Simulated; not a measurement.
The bohrium ion Bh4+, 103 electrons, occupied as [Rn] 5f14 6d3 (the NIST ground configuration).

Method: scalar-relativistic Kohn-Sham, PBEsol, spin-polarised, spherical densities, finite nucleus; open shells are filled with parallel spins first (spin-orbit coupling, left out, can overturn this in heavy ions); Fermi nuclear charge, rms radius 5.97 fm (estimated from 0.836 A^(1/3) + 0.57 fm); computed with a radial shooting solver on a logarithmic mesh with Libxc functionals.

Energy parts (hartree):
part                        energy
total                  -41467.2336
kinetic                 52879.0467
electron-nucleus      -108572.3824
Hartree                 14840.8789
exchange-correlation     -614.7768

Orbitals (lengths in bohr, moments of r in powers of bohr; r(max) is where P^2 peaks; r(90%) holds 90 % of the orbital's charge):
orbital  occ.  eigenvalue (hartree)      <r^2>  r(90%)    r(max)
1s up       1             -6242.011  0.0001650  0.0202  0.005942
1s down     1             -6242.011  0.0001650  0.0202  0.005942
2s up       1             -1243.919   0.002413  0.0707   0.03749
2s down     1             -1243.915   0.002413  0.0707   0.03749
2p up       3             -964.6600   0.002397  0.0725   0.03390
2p down     3             -964.6569   0.002397  0.0725   0.03390
3s up       1             -329.9769    0.01560   0.172    0.1077
3s down     1             -329.9757    0.01560   0.172    0.1077
3p up       3             -254.9073    0.01808   0.187    0.1147
3p down     3             -254.9061    0.01808   0.187    0.1147
3d up       5             -204.7028    0.01533   0.177   0.09467
3d down     5             -204.7006    0.01533   0.177   0.09467
4s up       1             -92.65716    0.06999   0.356    0.2386
4s down     1             -92.65450    0.06999   0.356    0.2386
4p up       3             -68.30949    0.08635   0.397    0.2633
4p down     3             -68.30703    0.08634   0.397    0.2633
4d up       5             -49.18534    0.09310   0.419    0.2658
4d down     5             -49.18242    0.09310   0.419    0.2658
4f up       7             -30.74432    0.08548   0.415    0.2250
4f down     7             -30.74158    0.08548   0.415    0.2250
5s up       1             -23.88374     0.2756   0.698    0.4789
5s down     1             -23.87743     0.2756   0.698    0.4789
5p up       3             -15.89138     0.3640   0.807    0.5430
5p down     3             -15.88592     0.3640   0.807    0.5430
5d up       5              -9.09756     0.4777   0.938    0.6002
5d down     5              -9.09200     0.4772   0.937    0.6002
5f up       7              -2.87660     0.8094    1.27    0.6861
5f down     7              -2.86096     0.7970    1.26    0.6856
6s up       1              -5.13624      1.232    1.48    0.9753
6s down     1              -5.10400      1.219    1.48    0.9730
6p up       3              -3.15005      1.926    1.87     1.187
6p down     3              -3.08689      1.894    1.86     1.179
6d up       3              -1.59165      3.700    2.64     1.570
6d down     0              -1.50033      3.706    2.66     1.553
6f up       0              -0.66029      12.67    4.92     2.916
7s up       0              -1.53929      6.079    3.29     2.173
7s down     0              -1.45236      6.207    3.33     2.189
7p up       0              -1.08408      9.727    4.17     2.762

The highest occupied level is 6d up at -43.311 eV. The spin density at the nucleus is -110.8 e/bohr^3 (1s -0.6, 2s -5.8, 3s 1.9, 4s 3.0, 5s 1.0, 6s -110.4). Spin moment in Bohr magnetons: 3. Summed over all electrons, <r^2> = 46.86 bohr^2, which gives a Langevin (diamagnetic) susceptibility term of -37.1 x 10^-6 cm^3/mol. The density falls to 0.001 e/bohr^3 at r = 3.39 bohr. For comparison, the ionisation energy in NIST's Atomic Spectra Database is 49.0 eV (semi-empirical). In exact Kohn-Sham theory the highest level is minus the ionisation energy, but local and semilocal functionals leave it too shallow, through self-interaction and a potential that decays too fast; potentials with the right tail come closer.

Timing: the calculation behind this needed 0.41 s of wall time on one thread (processor not recorded).
